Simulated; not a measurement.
Results of a calculation; reference values are marked as such.
All-electron atom: Ru II in [Kr] 4d6.5 5d0.5 (fractional occupations, a model configuration).

Code: a radial shooting solver on a logarithmic mesh with Libxc functionals. Model: Dirac Kohn-Sham, PBE, spin-unpolarised, spherical densities, finite nucleus; open shells fill j = l - 1/2 first; Fermi nuclear charge, rms radius 4.4809 fm.

Energy parts (eV):
| part | energy |
|---|---|
| total | -123294.959 |
| kinetic | 128299.898 |
| electron-nucleus | -297798.466 |
| Hartree | 49832.102 |
| exchange-correlation | -3628.493 |

Orbitals (lengths in bohr, moments of r in powers of bohr; r(max) is where P^2 peaks):
orbital  occ.  eigenvalue (eV)   r(max)     <r^2>
1s1/2       2        -21936.47  0.02171  0.001510
2s1/2       2        -3162.847   0.1230   0.02495
2p1/2       2        -2923.368  0.09548   0.01876
2p3/2       4        -2792.444  0.09947   0.02011
3s1/2       2        -566.2165   0.3618    0.1855
3p1/2       2        -473.3045   0.3486    0.1822
3p3/2       4        -451.0914   0.3581    0.1920
3d3/2       4        -286.6535   0.2995    0.1750
3d5/2       6        -282.3261   0.3023    0.1780
4s1/2       2         -87.5157   0.9148     1.176
4p1/2       2         -59.8770   0.9664     1.400
4p3/2       4         -56.4892   0.9911     1.479
4d3/2       4         -16.0543    1.198     3.000
4d5/2     2.5         -15.7039    1.209     3.074
5d3/2     0.5          -3.3411    6.153     52.49
5d5/2       0          -3.3266    6.184     52.97

The highest occupied level is 5d3/2 at -3.341 eV. The density falls to 0.001 e/bohr^3 at r = 3.78 bohr. The electron density at the nucleus is 1.101e+05 e/bohr^3.

The calculation behind this took 0.12 s on one thread (processor not recorded).
